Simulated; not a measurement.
Values are calculated unless marked as measured or tabulated.
Coulomb parameter of the 5f shell of the californium ion Cf+ in the model configuration [Rn] 5f9.5 7s1.5, as a second difference U = [E(n + 0.25) + E(n - 0.25) - 2 E(n)] / (0.25)^2 with all orbitals relaxed. "Bare": the charge of the atom changes with n. "Screened": the 7s shell takes up the change at fixed total charge, which measures U(5f,5f) + U(7s,7s) - 2 U(5f,7s). Code: a radial shooting solver on a logarithmic mesh with Libxc functionals. Model: scalar-relativistic Kohn-Sham, PBE, spin-unpolarised, spherical densities, finite nucleus; Fermi nuclear charge, rms radius 5.84 fm (estimated from 0.836 A^(1/3) + 0.57 fm).

case                 configuration  E - E(n) (eV)
start             [Rn] 5f9.5 7s1.5          0.000
bare +0.25       [Rn] 5f9.75 7s1.5         -2.966
bare -0.25       [Rn] 5f9.25 7s1.5          3.773
screened +0.25  [Rn] 5f9.75 7s1.25         -0.724
screened -0.25  [Rn] 5f9.25 7s1.75          0.982

U(bare) = 12.911 eV, U(screened by 7s) = 4.131 eV, against the Slater integral F0(5f,5f) = 21.459 eV with frozen orbitals.

Timing: 5 timed runs behind this took 0.19 to 0.21 s of wall time each (median 0.2 s), on one thread (processor not recorded).
